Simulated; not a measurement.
Valence configurations of Bk II (all share [Rn]). Calculated with a radial shooting solver on a logarithmic mesh with Libxc functionals: scalar-relativistic Kohn-Sham, PBE, spin-polarised, spherical densities, point nucleus; open shells are filled with parallel spins first (spin-orbit coupling, left out, can overturn this in heavy ions). Energies are relative to 5f9 7s1; eigenvalues in eV for spin up.

valence          E (eV)  moment (Bohr magnetons)    e(5f)   e(6d)   e(7p)    e(7s)
5f9 7s1           0.000                        6  -11.183       -       -   -9.666
5f10              2.490                        4   -6.533       -       -        -
5f9 6d0.5 7s0.5   1.335                        6  -10.645  -6.673       -   -9.370
5f8 6d1 7s1       2.306                        8  -15.358  -8.438       -  -10.596
5f8 7s2           1.316                        6  -16.829       -       -  -10.826
5f9 7p1           4.304                        6  -12.781       -  -6.261        -
5f8.5 7s1 7p0.5   2.057                        7  -14.681       -  -6.258  -10.942
5f9.5 7s0.5       0.956                        5   -8.702       -       -   -8.846
5f8 6d1.5 7s0.5   3.402                        8  -14.706  -8.028       -  -10.261
5f7 7s1 7p2      15.446                       10  -25.837       -  -8.534  -14.408

NIST lists [Rn] 5f9 7s1 as the ground configuration; this level of theory agrees among the configurations tried. The energies are those of spherical high-spin densities, not of single terms.

Cost: 10 timed runs behind this needed 0.41 to 0.45 s of wall time each (median 0.42 s), on one thread (processor not recorded).
